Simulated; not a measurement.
The same ligand exchange along the group S, Se, Te.

Program: an electronic-structure code. Geometries: PBE0-D4/def2-TZVP. ΔE: electronic, gas phase. CBS: MP2 limit from def2 TZ/QZ plus the TZ coupled-cluster correction, frozen cores. This one scheme is used for every species. Functionals use def2-TZVPP. Elements past krypton have def2 core potentials. For Se, Te outer-core shells are correlated without core-valence functions, which leaves a few kJ/mol of doubt a bond. Scalar relativity is left out up to krypton. One conformer a species, not always the lowest.

| reaction | CCSD(T)/CBS(def2) (eV) |
| --- | --- |
| `FC(F)(F)S` + PH₃ → `PS` + `FC(F)F` | ? |
| `FC(F)(F)[SeH]` + PH₃ → `P[SeH]` + `FC(F)F` | -0.86 |
| `FC(F)(F)[TeH]` + PH₃ → `P[TeH]` + `FC(F)F` | -1.00 |

Fill in the missing values. (Best estimate.)

The calculation gave: `FC(F)(F)S` + PH₃ → `PS` + `FC(F)F`: -0.71 eV.

Largest T1 diagnostic: 0.013, for PH₃.

Wall-clock times of runs on species here: PBE0-D4/def2-TZVP vibrational analysis (8 runs), 8.5 to 55 s each. They ran on 2 to 4 threads of various Arm Neoverse and Intel Xeon processors (where recorded). Some shared hosts; development build.
